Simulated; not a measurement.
Question: Name a neutral molecule of C, N and H with size of the dipole moment (PBE/def2-TZVPP) between 1.30 and 1.60 D and HOMO energy (PBE0/def2-TZVPP) between -7.00 and -6.70 eV (PBE0-D4/def2-TZVP geometry).

Answer: `Cc1cccc(C)n1` (1.47 D, -7.00 eV). Other molecules can fit too; these were computed, each in one conformer that needn't be the lowest.

Wall time of a run on this molecule: PBE0-D4/def2-TZVP relaxation, 19 s. It ran on one NVIDIA H100 GPU, with 2 threads of AMD EPYC 7R13. Shared host and GPU; development build.
